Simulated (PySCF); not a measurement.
**Nuclear quadrupole coupling in Ga(NH3)Me3**

Compound: Ga(NH3)Me3, C3H12GaN.
Cartesian coordinates in Å at the PBE0-D3(BJ)/def2-SVP level; atoms count from 1:
```xyz
17
C3H12GaN angstrom
Ga     0.0032    0.0013   -0.3265
N     -0.0029   -0.0228    1.8521
H     -0.9527    0.0608    2.2137
H      0.5421    0.7510    2.2317
H      0.3924   -0.8883    2.2186
C      1.9764    0.0207   -0.6153
H      2.2056   -0.0359   -1.6925
H      2.4789   -0.8395   -0.1413
H      2.4504    0.9418   -0.2370
C     -0.9949    1.7046   -0.6057
H     -1.0267    1.9578   -1.6785
H     -0.5213    2.5589   -0.0932
H     -2.0419    1.6408   -0.2649
C     -0.9803   -1.7044   -0.6413
H     -1.9699   -1.7082   -0.1537
H     -0.4248   -2.5885   -0.2868
H     -1.1621   -1.8507   -1.7190
```

Field gradients from the PBE0/pcSseg-1 (pcSseg-2 on Ga) density (PySCF, non-relativistic), principal values in atomic units, ordered |Vxx| ≤ |Vyy| ≤ |Vzz|:

```csv
atom,Vxx,Vyy,Vzz
Ga1,-1.3677,-1.3793,2.7470
N2,0.3569,0.3571,-0.7139
```

Question: Find the asymmetry η = (Vxx − Vyy)/Vzz and the couplings χ = eQV/h (234.96 MHz × Q in barn × V in au), with Q(69Ga) = 0.171 b, Q(14N) = 0.02044 b.

Answer: 
```json
{"atom": "Ga1", "environment": "gallium bonded to 3 C and N", "nucleus": "69Ga", "η": "0.00", "χzz (MHz)": "110.4", "χxx (MHz)": "-55.0", "χyy (MHz)": "-55.4"}
{"atom": "N2", "environment": "nitrogen bonded to Ga and 3 H", "nucleus": "14N", "η": "0.00", "χzz (MHz)": "-3.429", "χxx (MHz)": "1.714", "χyy (MHz)": "1.715"}
```

The gradient is axial or nearly so (η below 0.05) at Ga1 and N2. 

Question: What is Vzz at N2 in SI units (1 au = 9.71736 × 10²¹ V/m²)?

Answer: -0.7139 au = -6.938 × 10²¹ V/m².

Question: What couplings would deuterons (Q(2H) = 0.00286 b) have in place of the hydrogens, at this geometry?

Answer: 
| atom | bonded to | bond length (Å) | Vzz (au) | η | χzz (kHz) |
| --- | --- | --- | --- | --- | --- |
| H3 | N2 | 1.020 | 0.3779 | 0.11 | 254 |
| H4 | N2 | 1.020 | 0.3777 | 0.11 | 254 |
| H5 | N2 | 1.020 | 0.3781 | 0.11 | 254 |
| H7 | C6 | 1.103 | 0.3010 | 0.05 | 202 |
| H8 | C6 | 1.103 | 0.3012 | 0.06 | 202 |
| H9 | C6 | 1.103 | 0.3016 | 0.06 | 203 |
| H11 | C10 | 1.103 | 0.3010 | 0.05 | 202 |
| H12 | C10 | 1.103 | 0.3016 | 0.06 | 203 |
| H13 | C10 | 1.103 | 0.3013 | 0.06 | 202 |
| H15 | C14 | 1.103 | 0.3012 | 0.06 | 202 |
| H16 | C14 | 1.103 | 0.3018 | 0.06 | 203 |
| H17 | C14 | 1.103 | 0.3012 | 0.05 | 202 |

Geometry: PBE0-D3(BJ)/def2-SVP; no solvent, vibrations or thermal averaging. The calculation is non-relativistic, for gallium too. With a basis this small, the couplings can be 20 % off.

The run behind these numbers computed NMR shieldings as well. The run took 32 s wall (with the writing of density and orbital grids) on one thread of an Arm Neoverse V1, no GPU, shared host with 64 logical CPUs at a one-minute load of 29, and the process peaked at 0.99 GiB of memory.
